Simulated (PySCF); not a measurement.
The PySCF input:
```python
from pyscf import gto, scf, dft, solvent

mol = gto.M(
    atom='''
Si   -1.70578597    0.09693792    0.27171974
As    0.82303552   -0.03022334   -0.18686976
H    -2.20519322   -0.78724594   -0.78498985
H    -1.91606100    1.53897246    0.11241023
H    -1.71599357   -0.43098508    1.64437696
H     1.17568006   -1.36070560    0.39024618
H     1.38239940    0.68020367    1.00058207
''',
    basis='6-31g',
    charge=1,
    spin=1,
    verbose=4,
)

mf = dft.UKS(mol)
mf.xc = 'pbe'
mf = mf.PCM()
mf.with_solvent.method = 'IEF-PCM'
mf.with_solvent.eps = 46.826
mf.kernel()
```

Question: What does this run give for the total energy, number of basis functions, <S^2>?

Answer: 
The total energy is -2527.1996 Eh, the number of basis functions is 50 and the <S^2> is 0.751.

These values belong to the state on which the SCF converged, which isn't shown to be the lowest.

Question: Roughly what does it cost on one core?

Answer: around 14 core-seconds (rough).
